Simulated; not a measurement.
Consider the formal exchange of groups at a B–C bond: `BC(=O)CO` + `NC([SiH3])=S` → `BC([SiH3])=S` + `NC(=O)CO`.

Computed with an electronic-structure code on PBE0-D4/def2-TZVP structures; ΔE is electronic, products minus reactants. CBS: MP2 limit from def2 TZ/QZ plus the TZ coupled-cluster correction, frozen cores. DFT in def2-TZVPP. B3LYP here is the variant with VWN-RPA as its local correlation; programs differ in this. Each species was taken in one conformer, which may not be the lowest. Close contacts that the SMILES don't draw, and that count in the energies: O···B 1.73 Å in `BC(=O)CO`; S···B 2.10 Å in `BC([SiH3])=S`.

`BC(=O)CO`:

```xyz
10

B    -0.626   -1.012   -0.246
C     0.901   -0.579   -0.026
O     1.992   -1.068    0.053
C     0.552    0.917    0.090
O    -0.871    0.700   -0.198
H    -0.983   -1.384   -1.327
H    -1.205   -1.464    0.709
H     0.697    1.338    1.086
H     0.972    1.572   -0.674
H    -1.430    0.980    0.533
```

`NC([SiH3])=S`:

Z-matrix (Å, degrees):
```
Si
C 1 1.892
H 1 1.480 2 108.6
H 1 1.480 2 108.6 3 -121.1
H 1 1.495 2 110.0 3 119.4
S 2 1.643 1 116.2 3 60.7
N 2 1.335 1 119.7 3 -119.3
H 7 1.010 2 119.5 1 180.0
H 7 1.006 2 121.8 1 -0.0
```

`BC([SiH3])=S`:

Cartesian coordinates in Å:
```
B 0.672 -0.452 -1.539
C -0.062 -0.376 -0.188
Si -0.454 0.654 1.317
S -0.520 -1.889 -0.588
H 1.832 -0.748 -1.545
H 0.145 0.018 -2.505
H -1.315 -0.103 2.256
H -1.137 1.882 0.840
H 0.839 1.014 1.952
```

`NC(=O)CO`:

```xyz
10

N    -1.425   -0.116    0.115
C    -0.379   -0.243   -0.727
O    -0.454   -0.671   -1.860
C     0.954    0.211   -0.152
O     0.934    0.510    1.227
H    -2.349   -0.314   -0.227
H    -1.295    0.347    0.997
H     1.698   -0.549   -0.410
H     1.234    1.126   -0.681
H     1.082   -0.301    1.718
```

Question: Is it downhill or uphill in electronic energy at CCSD(T)/CBS, and by how much? (Estimate.)

Answer: The calculation gave: Downhill: ΔE = -46.8 kJ/mol.

Question: What do these levels give: PBE-D4, PBE0-D4, ωB97X-V, PBE, PBE0, B3LYP, MP2/def2-TZVPP, SCS-MP2/def2-TZVPP, CCSD/def2-TZVPP, HF/def2-QZVPP, SCS-MP2/def2-QZVPP, CCSD/CBS(def2)? (Best estimate.)

Answer: Computed: PBE-D4 -42.9, PBE0-D4 -43.8, ωB97X-V -39.0, PBE -43.7, PBE0 -44.5, B3LYP -42.7, MP2/def2-TZVPP -49.2, SCS-MP2/def2-TZVPP -45.1, CCSD/def2-TZVPP -44.4, HF/def2-QZVPP -44.7, SCS-MP2/def2-QZVPP -45.6, CCSD/CBS(def2) -45.5 kJ/mol.

Largest T1 diagnostic among the species: 0.020.

Wall-clock times of runs on species here (9 to 10 atoms): PBE-D4/def2-TZVPP single point (4 runs), 1.6 to 3.8 s each on 2 to 4 threads; PBE0-D4/def2-TZVPP single point (4 runs), 1.6 to 4.2 s each on 2 to 4 threads; wB97X-V/def2-TZVPP single point (4 runs), 4.6 to 12 s each on 2 to 4 threads; PBE0-D4/def2-TZVP relaxation (4 runs), 20 to 45 s each on 2 to 4 threads; CCSD(T)/def2-TZVPP single point (4 runs), 82 s to 3.3 min each on 2 to 4 threads; PBE0-D4/def2-TZVP vibrational analysis (3 runs), 2.5 to 3.2 min each on 2 threads. They ran on Arm Neoverse V1 or Arm Neoverse V2. The hosts were shared, and the program was a development build.
